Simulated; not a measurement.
Input:

Input:
```yaml
crystal:
  periodic: [false, false, false]
  atoms:
    - {symbol: Hf, position_ang: [-0.02103507, -0.00268244, 0.01284266]}
    - {symbol: H, position_ang: [1.02260742, -1.50638619, -0.36253364]}
    - {symbol: H, position_ang: [0.49191731, 1.69952183, -0.56213776]}
basis:
  gaussian:
    orbitals: def2-TZVPD
hamiltonian:
  xc: {name: BLYP}
magnetization: {spin_polarized: true, initial_magnetization: 2}
output: {forces: true}
```

Q: Predict the final energy.

A: -49.04552 Eh (BLYP/def2-TZVPD). The basis has 61 functions.

This is an excited triplet: at this geometry the singlet lies 0.35 eV lower at CCSD(T)/CBS(def2-TZVPPD,def2-QZVPPD).
